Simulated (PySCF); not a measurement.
Level of theory: PBE-D3(BJ)/def2-TZVP // PBE0-D4/def2-TZVP run with PySCF. All species are isolated molecules in the gas phase. One relaxed conformer stands for a flexible species; it need not be the lowest. Excitations are Tamm–Dancoff values on a coarser integration grid. The basis has no diffuse functions, so Rydberg states are missing or too high.

Reference species (SMILES): `C/C=C\N` (neutral, multiplicity 1).

```json
{
 "S1–T1 gap (TDA)": "0.76 eV",
 "S1 oscillator strength": "0.006",
 "brightest of the four lowest singlets (TDA)": "6.77 eV"
}
```

Changed species: `C(=C)NC` (C–C–N–C torsion 152°).

Question: Give the shifts of the S1–T1 gap (TDA), S1 oscillator strength and brightest of the four lowest singlets (TDA).

Answer: the S1–T1 gap (TDA) rises by 0.52 eV, to 1.28 eV; the S1 oscillator strength hardly moves; the brightest of the four lowest singlets (TDA) falls by 0.69 eV, to 6.08 eV.
